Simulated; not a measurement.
Reactions of CH₃BF₂O, SMILES `FBOCF`.

Gas-phase electronic energies from the program, PBE0-D4/def2-TZVP geometries. CCSD(T)/CBS is the MP2 limit (def2-TZVPP, def2-QZVPP) plus CCSD(T) − MP2 in def2-TZVPP, frozen cores. This one scheme is used for every species. def2 core potentials past Kr. For Ga, Se, Sn outer-core shells are correlated without core-valence functions, which leaves a few kJ/mol of doubt a bond. Scalar relativity is left out up to krypton. One conformer a species, not always the lowest.

Problem. Order these by ΔE at CCSD(T)/CBS, lowest first. (An estimate is asked.)
A. `FBOCF` + `N=CO` → `O/C=N/BF` + `OCF`
B. `FBOCF` + `NBO` → `NB(O)CF` + `OBF`
C. `FBOCF` + `BBCl` → `FBBCl` + `BOCF`
D. `FBOCF` + `B[SiH2]O` → `B[SiH2]OBF` + `OCF`
E. `FBOCF` + `N[CH2][SnH3]` → `FBN[CH2][SnH3]` + `OCF`
F. `FBOCF` + `[CH3][GaH][NH2]` → `[CH3][GaH][NH]CF` + `OBF`
G. `FBOCF` + H₂Se → `FB[SeH]` + `OCF`

Solution. B (-0.57 eV), F (-0.29 eV), D (-0.16 eV), E (-0.05 eV), C (+0.21 eV), A (+0.52 eV), G (+0.68 eV).

Largest T1 diagnostic: 0.015, for `O/C=N/BF`.

Wall times of runs on species here (3 to 12 atoms): PBE0-D4/def2-TZVPP single point (18 runs), 0.56 to 6.5 s each; PBE0-D4/def2-TZVP vibrational analysis (16 runs), 4.5 s to 3.5 min each. They ran on 2 to 4 threads of various AMD EPYC and Arm Neoverse processors (where recorded). Some hosts were shared with other jobs. The program was a development build.
